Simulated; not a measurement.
The roentgenium anion Rg- inside a hard spherical wall (all orbitals vanish at R), configuration held at [Rn] 5f14 6d10 7s2 and not refilled when levels cross. Method: scalar-relativistic Kohn-Sham, PBEsol, spin-polarised, spherical densities, point nucleus; computed with a radial shooting solver on a logarithmic mesh with Libxc functionals. Eigenvalues in eV for spin up, with the zero of energy where the potential of the charges vanishes at infinity; a dash marks a level that is unbound or too diffuse for the functional's potential to be trusted. A positive occupied level is held by the wall or, in an anion where self-interaction has pushed it up, behind a barrier. The pressure on the wall is -dE/dV.

R (bohr)  E (hartree)  kinetic (hartree)    e(5f)    e(6p)   e(7s)   e(6d)  e(7p, empty)  e(7d, empty)  pressure (GPa)
20        -45913.8629          61385.561  -55.526  -48.558  -1.469   1.089         2.593         2.963        < 0.0001
15        -45913.8629          61385.561  -55.517  -48.550  -1.463   1.096         3.394         4.226        0.000178
12        -45913.8627          61385.562  -55.490  -48.523  -1.442   1.121         4.050         5.628         0.00228
10        -45913.8620          61385.566  -55.418  -48.452  -1.387   1.185         4.652         7.227          0.0179
8         -45913.8573          61385.599  -55.145  -48.183  -1.176   1.428         5.664        10.103           0.200
4         -45913.2269          61388.884  -46.090  -39.713   6.986   9.131        21.140        41.433             136
3.5       -45912.5004          61392.191  -40.276  -34.549  13.284  14.219        31.528        58.463             412
3         -45910.7255          61399.854  -30.283  -25.955  26.030  23.510        51.759        88.593            1430
1.5       -45817.9572          61750.197   119.87   137.65  391.93  236.40        520.19        641.08          307000

Run times: 9 timed runs behind this took 0.39 to 0.51 s of wall time each (median 0.48 s), on one thread (processor not recorded).
